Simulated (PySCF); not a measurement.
From one molecule to another.

First species: C₄H₉N₂P.
Structure used (GFN2-xTB), in Å, numbered top down from 1:
```
atom  x, y, z in Å
C1    -1.4733   -1.3828    0.2625
P2    -1.3332    0.1594   -0.7522
N3    -1.3618    1.2651    0.5790
C4     0.5154    0.1957   -1.0266
C5     1.3630    0.0661    0.2412
C6     2.7365    0.3725   -0.0523
N7     3.8223    0.6204   -0.3128
H8    -2.5275   -1.5863    0.4460
H9    -0.9615   -1.2668    1.2157
H10   -1.0590   -2.2186   -0.2975
H11   -2.2539    1.2014    1.0606
H12   -1.2746    2.2206    0.2421
H13    0.7554   -0.5995   -1.7374
H14    0.7360    1.1467   -1.5226
H15    1.3120   -0.9486    0.6430
H16    0.9968    0.7636    0.9999
```

Second species: C₆H₇P₃.
SMILES with atom numbers: `[CH2:1]=[CH:2][c:3]1[p:4][cH:5][p:6][c:7]([CH3:8])[p:9]1` (hydrogens: H10, H11 on C1; H12 on C2; H13 on C5; H14, H15, H16 on C8)

Levels: CAM-B3LYP/def2-SVPD for dipole moment, HOMO energy, LUMO energy, HOMO–LUMO gap, static isotropic polarisability and electronic spatial extent ⟨r²⟩ about the centre of nuclear charge; TDDFT CAM-B3LYP/def2-SVPD for lowest singlet excitation; TDA CAM-B3LYP/def2-SVPD for lowest triplet excitation (Tamm–Dancoff); GFN2-xTB for rotational constant A and rotational constant C. Geometries: GFN2-xTB. Each species is one conformer at its optimised geometry, gas phase, non-relativistic unless stated; the electronic structure was computed with PySCF and density fitting.

The conformers computed, where there is a choice (atom-mapped SMILES and torsion angles):
- `[CH3:1][P:2]([NH2:3])[CH2:4][CH2:5][C:6]#[N:7]`: C1–P2–C4–C5 -51°, P2–C4–C5–C6 -169°, H–N3–P2–C1 -64°, H–N3–P2–C1 179°
- `[CH2:1]=[CH:2][c:3]1[p:4][cH:5][p:6][c:7]([CH3:8])[p:9]1`: C1–C2–C3–P4 -2°

| property | column X | column Y |
| --- | --- | --- |
| dipole moment | 0.39 D | 4.85 D |
| HOMO energy | -7.72 eV | -7.73 eV |
| LUMO energy | -1.76 eV | 0.90 eV |
| HOMO–LUMO gap | 5.96 eV | 8.63 eV |
| lowest singlet excitation | 3.40 eV | 5.44 eV |
| lowest triplet excitation (Tamm–Dancoff) | 2.06 eV | 4.62 eV |
| static isotropic polarisability | 155.1 au | 86.1 au |
| electronic spatial extent ⟨r²⟩ about the centre of nuclear charge | 1949 bohr² | 1195 bohr² |
| rotational constant A | 1.777 GHz | 4.742 GHz |
| rotational constant C | 0.556 GHz | 0.993 GHz |

**Question.** Which column belongs to which species?

**Answer.** Column X is the second species and column Y the first. The first has 16 atoms and 62 electrons, the second 16 and 88.

**Question.** How does each property change from the first species to the second?

**Answer.** dipole moment -4.46 D; HOMO energy +0.01 eV; LUMO energy -2.66 eV; HOMO–LUMO gap -2.67 eV; lowest singlet excitation -2.04 eV; lowest triplet excitation (Tamm–Dancoff) -2.56 eV; static isotropic polarisability +69.0 au; electronic spatial extent ⟨r²⟩ about the centre of nuclear charge +754 bohr²; rotational constant A -2.965 GHz; rotational constant C -0.437 GHz.

On the first: In wavenumbers S1 is 43900 cm⁻¹ (1 eV = 8065.54 cm⁻¹). The principal polarisabilities are 74.0, 77.8 and 106.4 au; their mean is the isotropic value.

On the second: No computed singlet falls in the visible range (750 to 380 nm, 1.65 to 3.26 eV); S1 lies 0.14 eV above its blue end. The polarisability is 22.98 Å³ as a volume (1 au = 0.148185 Å³), or 1.76 au for each of the 88 electrons. GFN2-xTB frequencies show an imaginary mode (24i cm⁻¹), so this geometry is no minimum at that level.

Run times: of two timed runs behind this (TDDFT CAM-B3LYP/def2-SVPD; inputs of 16 atoms), the shorter took 40 s of wall time and the longer 3.2 min, on one thread (processor not recorded).
